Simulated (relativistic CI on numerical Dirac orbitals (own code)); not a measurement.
**One change at a time: Cm XXXI**

Base calculation: Dirac-Coulomb-Breit CI, KLI orbitals optimised for each configuration, model QED, unscaled Slater integrals.

Configuration list (outside the closed core [Kr] 4d10): 4f14 5s2 5p4, 4f14 5s 5p5, 4f14 5s2 5p3 5d, 4f14 5p6, 4f14 5s 5p4 5d, 4f14 5s2 5p3 5f, 4f14 5s2 5p3 5g, 4f14 5s 5p4 5f, 4f13 5s2 5p5, 4f14 5p5 5d, 4f14 5s2 5p3 6s. Double excitations out of closed p, d and f shells are left out; levels of such configurations are missing from the list, as are those of other unlisted configurations, and high levels can miss mixing partners.

Variants: (1) configuration mixing switched off; (2) one mean potential for all configurations. Shifts of the energy above 4f14 5s2 5p4 3P_2, in cm⁻¹, for the lowest level and the first level of each name with at least 55 % of one term (blank where a level changes its place among those of its configuration and J or its character, or is not in the variant):

| Level | Base | Δ(1) | Δ(2) |
| --- | --- | --- | --- |
| 4f14 5s2 5p4 3P_2 | 0 | 0 | 0 |
| 4f14 5s2 5p4 1S_0 | 55348 | -3563 | 0 |
| 4f14 5s2 5p4 3P_1 | 719202 | +2008 | -175 |
| 4f14 5s2 5p4 1D_2 | 743839 | +3406 | -169 |
| 4f14 5s2 5p3 5d 3P°_0 | 944697 | -7067 | -834 |
| 4f14 5s 5p5 3P°_2 | 1355742 | +9572 | -481 |
| 4f14 5s2 5p4 3P_0 | 1485126 | +5759 | -345 |
| 4f14 5s2 5p3 5d 3G°_5 | 1795289 | -4625 | -769 |
| 4f14 5s 5p5 3P°_0 | 2093303 | -646 | -393 |
| 4f14 5s 5p4 5d 3D_1 | 2337746 | -14272 | -1205 |
| 4f14 5s 5p4 5d 3P_0 | 2340101 | -7098 | -1163 |
| 4f14 5s 5p4 5d 5F_5 | 2384178 | -25442 | -1207 |

At this charge energies of transitions that change n are usually good to better than 1 %, and those within a shell (Δn = 0) to a few per cent.

Ionisation energy from the two ground configurations alone: base 974.632 eV. The NIST ASD value (theoretical) is 990 eV.

LS names give the leading component of a level, which can be under half, so a name can repeat, a term be missing and a line seem to break the LS rules.

Time and hardware: 3 timed runs behind this took 0.4 to 0.83 s of wall time each, on one thread of Arm Neoverse V2. The hosts were shared, so the times are rough.
